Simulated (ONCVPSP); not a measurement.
## Logarithmic derivatives: Cm (Z = 96), ONCV

ONCVPSP 4.0.1 input, shortened (lines: element, Z, core and valence counts, functional; n l f; lmax; l rc ep ncon nbas qcut; lloc lpopt rc5 dvloc0; l nproj debl; icmod fcfact rcfact), PBE, scalar-relativistic:

```
  Cm 96.00   13    5        4      upf
    1    0    2.00
    2    0    2.00
    2    1    6.00
    3    0    2.00
    3    1    6.00
    3    2   10.00
    4    0    2.00
    4    1    6.00
    4    2   10.00
    4    3   14.00
    5    0    2.00
    5    1    6.00
    5    2   10.00
    5    3    7.00
    6    0    2.00
    6    1    6.00
    6    2    1.00
    7    0    2.00
    3
    0    2.55    0.00    5   10    5.30
    1    2.60    0.00    4    8    4.30
    2    4.00    0.00    4    9    4.20
    3    1.65    0.00    4    9   12.40
    4    5    1.15    0.00
    0    2    3.40
    1    2    3.60
    2    2    3.30
    3    2    3.80
    3    2.75    1.55
```

The phase is arctan(r·R′/R) of the radial function R(r), unwrapped; energies in Ha, scanned from -4 to 5 Ha. A pole is an energy at which the radial function vanishes at the test radius. The pseudo phase is shifted by a multiple of π to meet the all-electron one at the reference energy, and phase errors are pseudo minus all-electron; the curves can meet again beyond the range given. Levels narrower than the energy grid can be missing from the lists of poles.

```
channel  radius (bohr)  reference energy (Ha)  poles, all-electron      poles, pseudo  unbroken range about the reference energy with phases within 0.05 rad  phase error 1 Ha above the reference energy (rad)
      s           2.59                  -0.17          -2.00, 2.01        -2.00, 1.98                                                              below 3.3                                             -0.001
      p           2.64                  -0.95          -0.75, 3.06  -0.75, 0.37, 3.06                                                              below 0.2                                             -0.023
      d           4.06                  -0.07     0.05, 1.39, 3.61   0.05, 1.45, 3.62                                                              below 0.4                                             +0.021
      f           1.68                  -0.25                 0.39               0.39                                                        the whole range                                             +0.000
```

Note: ghosts flagged at negative energy: s at -178.4 eV; GHOST(+) flagged for p at 9.1 eV. A true bound ghost makes a file unfit for plane-wave use.

Phases in the d channel:

| E (Ha) | all-electron | pseudo |
| --- | --- | --- |
| -3.98 | 1.475 | 1.475 |
| -3.50 | 1.468 | 1.468 |
| -3.02 | 1.459 | 1.459 |
| -2.54 | 1.447 | 1.447 |
| -2.06 | 1.431 | 1.431 |
| -1.58 | 1.407 | 1.408 |
| -1.10 | 1.366 | 1.367 |
| -0.62 | 1.266 | 1.267 |
| -0.14 | -0.461 | -0.458 |
| 0.34 | -2.051 | -2.022 |
| 0.82 | -4.451 | -4.420 |
| 1.30 | -4.688 | -4.675 |
| 1.78 | -4.818 | -4.798 |
| 2.26 | -5.626 | -5.362 |
| 2.74 | -7.686 | -7.679 |
| 3.22 | -7.807 | -7.807 |
| 3.70 | -7.864 | -7.862 |
| 4.18 | -7.925 | -7.915 |
| 4.66 | -8.105 | -8.027 |

Run time: the ONCVPSP run behind this took 5.7 s of wall time on one thread (processor not recorded).
